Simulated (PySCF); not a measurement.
C2H4BrFSi, SMILES F[SiH](Br)C=C. Heavy atoms are numbered as in [SiH:1]([F:2])([Br:3])[CH:4]=[CH2:5]. Hydrogens are named by the atom that carries them.

The structure is a stationary point at PBE-D3(BJ)/def2-SVP. The structure was generated by enumeration, and PubChem lists no compound with its InChIKey, so it may never have been made. Other conformers were not sampled.

All values below come from PBE/def2-TZVP run with PySCF.

ESP charges are fitted to the potential on shells at 1.4 to 2.0 van der Waals radii. Atomic charges (e), one atom of each kind:

| atom | ESP fit | Löwdin | meta-Löwdin |
|---|---|---|---|
| Si1 (SiH) | 0.21 | -0.08 | 0.99 |
| F2 | -0.16 | 0.01 | -0.48 |
| Br3 | -0.10 | 0.19 | -0.25 |
| C4 (CH) | -0.14 | -0.31 | -0.37 |
| C5 (CH2) | -0.31 | -0.18 | -0.20 |
| H on Si1 | 0.01 | -0.03 | -0.09 |
| H on C4 | 0.14 | 0.15 | 0.14 |
| H on C5 | 0.18 | 0.13 | 0.13 |

Computed Mayer and Wiberg (Löwdin basis) orders of the bonds:
| bond | Mayer | Wiberg |
|---|---|---|
| Si1–F2 | 1.13 | 1.69 |
| Si1–Br3 | 1.16 | 1.77 |
| Si1–C4 | 1.01 | 1.14 |
| C4–C5 | 1.91 | 2.19 |
